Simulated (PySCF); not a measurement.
Ga(F)2(OH)(SH2) (F2GaH3OS), SMILES S.[OH][Ga]([F])[F] (of its parts, which are bonded in the computed structure), neutral, multiplicity 1.

The structure is a stationary point at PBE0-D3(BJ)/def2-SVP. The values are those of a single conformer.

All values below come from PySCF with r2SCAN/def2-TZVP.

Isolated molecule, no solvent.

- total energy: -2599.88060 hartree
- highest occupied level: -7.54 eV
- lowest empty level: -1.57 eV
- orbital gap: 5.97 eV
- dipole moment: 3.90 D
- quadrupole, principal values (traceless, Buckingham form, about the centre of nuclear charge): -10.11, -1.46, 11.58 D·Å
- mean static polarisability: 48.2 bohr³ (7.14 Å³)
- polarisability, principal values: 43.2, 46.9, 54.5 bohr³
